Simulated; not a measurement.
Species: No. Configuration: [Rn] 5f14 7s2. Method: Dirac Kohn-Sham, PBEsol, spin-unpolarised, spherical densities, finite nucleus; Fermi nuclear charge, rms radius 5.9 fm (estimated from 0.836 A^(1/3) + 0.57 fm); computed with a radial shooting solver on a logarithmic mesh with Libxc functionals.

Normalised radial functions P(r) = r R(r) (large component), r in bohr:

```
   r/bohr * 6s1/2, o 5f7/2 (the largest magnitude, 1.1, reaches the edge; | marks zero, & curves that meet)
 0.001583                             o  *
   0.0026                             o   *
 0.004304                             o   *
 0.007068                             o  *
   0.0117                             o*
  0.01937                          *  o
   0.0318                        *    o
  0.05264                             *o
  0.08645                             |    o  *
   0.1431                            *|          o
    0.235                   *         |            o
    0.389                         o   |           *
   0.6388      o                      *
    1.057  *   o                      |
    1.736               *  o          |
    2.874                         o * |
     4.72                            o*
    7.813                             &
    12.83                             &
```

6s1/2: eigenvalue -63.329 eV, 5 radial nodes at r = 0.0126, 0.0534, 0.138, 0.301, 0.639 bohr, <r> = 1.21 bohr, 90 % of the charge inside 1.73 bohr. 5f7/2: eigenvalue -4.663 eV, 1 radial node at r = 0.360 bohr, <r> = 1.09 bohr, 90 % of the charge inside 1.77 bohr.

Timing: the run behind this took 0.2 s (wall time) on one thread (processor not recorded).
